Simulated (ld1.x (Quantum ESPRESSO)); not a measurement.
## Ag (Z = 47) TM: all-electron and pseudo phase curves

silver (Ag), norm-conserving Troullier–Martins (Kleinman–Bylander form), made with ld1.x (Quantum ESPRESSO) 7.5 (PBE, scalar-relativistic). Core [Kr], reference 4d10 5s0.5 5p0.5. Waves: 5s (bound): rc 1.95 bohr; 5p (bound): rc 3.00 bohr; 4d (bound): rc 1.40 bohr. Local part: all-electron potential smoothed inside 1.90 bohr (lloc = -1). Core correction: Bessel-smoothed model core inside 0.85 bohr.

The phase is arctan(r·u′/u) with u = r·R(r), unwrapped; energies in Ry, scanned from -3 to 5 Ry. A pole is an energy at which the radial function vanishes at the test radius. The pseudo phase is shifted by a multiple of π to meet the all-electron one at the reference energy, and phase errors are pseudo minus all-electron; the curves can meet again beyond the range given. Levels narrower than the energy grid can be missing from the lists of poles. Where the grid stepped over a known ghost or core level, its pole and its step of π were put in at the level’s energy.

```csv
channel,radius (bohr),reference energy (Ry),"poles, all-electron","poles, pseudo",unbroken range about the reference energy with phases within 0.05 rad,phase error 1 Ry above the reference energy (rad)
s,3.26,-0.38,0.45,"-1.01, 0.46",-0.9 to 2.2,+0.005
p,3.26,-0.09,1.31,"1.11, 2.42",below 1.2,-0.029
d,3.26,-0.63,"-0.56, 2.96","-0.56, 3.02",below 4.7,+0.003
```

Note: ghost state, extra bound levels that the all-electron valence spectrum of the same l lacks: s at -13.7 eV. A true bound ghost makes a file unfit for plane-wave use.

Phases in the s channel:

```json
{"E (Ry)": "-3.00", "all-electron": "1.372", "pseudo": "4.513"}
{"E (Ry)": "-2.76", "all-electron": "1.361", "pseudo": "4.502"}
{"E (Ry)": "-2.52", "all-electron": "1.347", "pseudo": "4.488"}
{"E (Ry)": "-2.28", "all-electron": "1.331", "pseudo": "4.471"}
{"E (Ry)": "-2.04", "all-electron": "1.310", "pseudo": "4.450"}
{"E (Ry)": "-1.80", "all-electron": "1.283", "pseudo": "4.422"}
{"E (Ry)": "-1.56", "all-electron": "1.245", "pseudo": "4.382"}
{"E (Ry)": "-1.32", "all-electron": "1.187", "pseudo": "4.320"}
{"E (Ry)": "-1.08", "all-electron": "1.089", "pseudo": "4.181"}
{"E (Ry)": "-0.84", "all-electron": "0.882", "pseudo": "0.906"}
{"E (Ry)": "-0.60", "all-electron": "0.294", "pseudo": "0.302"}
{"E (Ry)": "-0.36", "all-electron": "-0.791", "pseudo": "-0.791"}
{"E (Ry)": "-0.12", "all-electron": "-1.270", "pseudo": "-1.268"}
{"E (Ry)": "0.12", "all-electron": "-1.451", "pseudo": "-1.448"}
{"E (Ry)": "0.36", "all-electron": "-1.546", "pseudo": "-1.542"}
{"E (Ry)": "0.60", "all-electron": "-1.609", "pseudo": "-1.604"}
{"E (Ry)": "0.84", "all-electron": "-1.659", "pseudo": "-1.653"}
{"E (Ry)": "1.08", "all-electron": "-1.705", "pseudo": "-1.697"}
{"E (Ry)": "1.32", "all-electron": "-1.752", "pseudo": "-1.742"}
{"E (Ry)": "1.56", "all-electron": "-1.809", "pseudo": "-1.795"}
{"E (Ry)": "1.80", "all-electron": "-1.883", "pseudo": "-1.863"}
{"E (Ry)": "2.04", "all-electron": "-1.998", "pseudo": "-1.964"}
{"E (Ry)": "2.28", "all-electron": "-2.205", "pseudo": "-2.141"}
{"E (Ry)": "2.52", "all-electron": "-2.651", "pseudo": "-2.515"}
{"E (Ry)": "2.76", "all-electron": "-3.447", "pseudo": "-3.274"}
{"E (Ry)": "3.00", "all-electron": "-4.026", "pseudo": "-3.951"}
{"E (Ry)": "3.24", "all-electron": "-4.289", "pseudo": "-4.261"}
{"E (Ry)": "3.48", "all-electron": "-4.423", "pseudo": "-4.411"}
{"E (Ry)": "3.72", "all-electron": "-4.502", "pseudo": "-4.498"}
{"E (Ry)": "3.96", "all-electron": "-4.556", "pseudo": "-4.556"}
{"E (Ry)": "4.20", "all-electron": "-4.594", "pseudo": "-4.597"}
{"E (Ry)": "4.44", "all-electron": "-4.624", "pseudo": "-4.628"}
{"E (Ry)": "4.68", "all-electron": "-4.648", "pseudo": "-4.654"}
{"E (Ry)": "4.92", "all-electron": "-4.668", "pseudo": "-4.675"}
```

Time and hardware: the run behind this took 3.1 s of wall time on one thread (processor not recorded).
